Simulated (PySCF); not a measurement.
Computed with B3LYP-D3(BJ)/def2-TZVP // TPSS-D3(BJ)/def2-SVP in PySCF 2.14.0. All species are isolated molecules in the gas phase. One relaxed conformer stands for a flexible species; it need not be the lowest. B3LYP has the VWN-RPA correlation part, as in Gaussian. 

Reference species: [Zn(NH2)(Cl)] (neutral, multiplicity 1).

```json
{
  "mean_distance_from_the_central_atom_to_its_bonded_neighbours": "1.971 Å",
  "charge on the central atom (meta-Löwdin)": "1.17 e"
}
```

Changed species: [Zn(NH2)(OCH3)] (Y = OCH3; the reference has Y = Cl).

Q: What does the change do to the mean distance from the central atom to its bonded neighbours and charge on the central atom (meta-Löwdin)?

A: the mean distance from the central atom to its bonded neighbours falls by 0.166 Å, to 1.805 Å; the charge on the central atom (meta-Löwdin) rises by 0.03 e, to 1.20 e.
